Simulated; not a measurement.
Reactions of Cl2FHOSi (`O[Si](F)(Cl)Cl`).

Gas-phase electronic energies from the program, PBE0-D4/def2-TZVP geometries. CBS: MP2 limit from def2 TZ/QZ plus the TZ coupled-cluster correction, frozen cores. This one scheme is used for every species. Functionals use def2-TZVPP. No spin–orbit coupling; open shells (•) take unrestricted orbitals. Elements past krypton have def2 core potentials. For Ge, Se, W outer-core shells are correlated without core-valence functions, which leaves a few kJ/mol of doubt a bond. Scalar relativity is left out up to krypton. Each species was taken in one conformer, which may not be the lowest.

| reaction | CCSD(T)/CBS(def2) (eV) |
| --- | --- |
| `O[Si](F)(Cl)Cl` + `ClC1CO1` → `O[Si](Cl)(Cl)Cl` + `FC1CO1` | 0.57 |
| `O[Si](F)(Cl)Cl` + HCl → `F[Si](Cl)(Cl)Cl` + H₂O | 0.17 |
| `O[Si](F)(Cl)Cl` + `C[O][W]([OH])([OH])([O]C)([O]C)[O]C` → `O[Si](O)(Cl)Cl` + `C[O][W]([OH])([F])([O]C)([O]C)[O]C` | -0.20 |
| `O[Si](F)(Cl)Cl` + `CO[SiH](F)[SeH]` → `CO[Si](F)(Cl)Cl` + `O[SiH](F)[SeH]` | -0.07 |
| `O[Si](F)(Cl)Cl` + H₂O → `O[Si](O)(F)Cl` + HCl | -0.17 |
| `O[Si](F)(Cl)Cl` + H₂ → `O[SiH](Cl)Cl` + H–F | ? |
| `O[Si](F)(Cl)Cl` + `[SiH3]`• → `[O][Si](F)(Cl)Cl`• + SiH₄ | ? |
| `O[Si](F)(Cl)Cl` + `C#[C][Ge]([F])([F])[F]` → `C#C[Si](F)(Cl)Cl` + `[OH][Ge]([F])([F])[F]` | 0.55 |
| `O[Si](F)(Cl)Cl` + `O[SiH2]SBF` → `O[SiH2]S[Si](F)(Cl)Cl` + `OBF` | ? |
| `O[Si](F)(Cl)Cl` + `CC(=O)O` → `CC(=O)O[Si](F)(Cl)Cl` + H₂O | 0.21 |

Problem. Fill in the missing values. (Estimate.)

Solution. The program gave: `O[Si](F)(Cl)Cl` + H₂ → `O[SiH](Cl)Cl` + H–F: +1.26 eV; `O[Si](F)(Cl)Cl` + `[SiH3]`• → `[O][Si](F)(Cl)Cl`• + SiH₄: +1.50 eV; `O[Si](F)(Cl)Cl` + `O[SiH2]SBF` → `O[SiH2]S[Si](F)(Cl)Cl` + `OBF`: -0.33 eV.

Largest T1 diagnostic: 0.020, for `C[O][W]([OH])([OH])([O]C)([O]C)[O]C`.

Wall-clock times of runs on species here (2 to 25 atoms): PBE0-D4/def2-TZVPP single point (28 runs), 0.05 to 10 s each on 2 to 11 threads, plus one NVIDIA H100 GPU for 4 of the runs; PBE0-D4/def2-TZVP vibrational analysis (22 runs), 0.15 s to 2.8 min each on 2 to 4 threads, plus one NVIDIA H100 GPU for one of the runs. They ran on various AMD EPYC, Arm Neoverse and Intel Xeon processors (where recorded). Some hosts and some GPUs were shared, and the program was a development build.
